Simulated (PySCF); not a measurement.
## Polonium: a sound run and one with changed settings

Sound run: Po²⁺ [Xe] 4f14 5d10 6s2 6p2, Po³⁺ [Xe] 4f14 5d10 6s2 6p1. All numbers are calculated (PySCF 2.14, a scalar-relativistic core potential, in cc-pVDZ-PP with ECP60MDF (4s3p2d, 23 functions)). The sound run starts from symmetry-adapted Hartree-Fock orbitals and uses a fine grid where one is needed.

Changed run: 6 angular points. This setting is unsound on purpose.

```tsv
species	method	sound run (hartree)	changed run (hartree)	converged
Po²⁺	UHF	-235.81077	-235.81077	yes
Po²⁺	M06-2X	-236.71066	-236.76342	yes
Po²⁺	PBE	-236.84327	-237.26675	yes
Po³⁺	UHF	-234.87179	-234.87179	yes
Po³⁺	M06-2X	-235.74897	-235.79804	yes
Po³⁺	PBE	-235.88453	-236.29155	yes
```

Ionisation energy of Po²⁺:

```
method  sound run (eV)  changed run (eV)
   UHF          25.551            25.551
M06-2X          26.169            26.269
   PBE          26.089            26.537
```

A coarse angular grid integrates products of high-l functions wrongly, so density functionals can shift, and the SCF can exploit the error; Hartree-Fock and MP2 need no grid.

For comparison, NIST gives 27.3 ± 0.7 eV between the lowest levels.

Cost: 14 of the runs behind this (PySCF) took 0.03 to 0.64 s of wall time each (median 0.08 s), on one thread of Arm Neoverse V1. The hosts were shared with other jobs, which can slow a run. Work shared with other runs, such as the integrals, isn't counted.
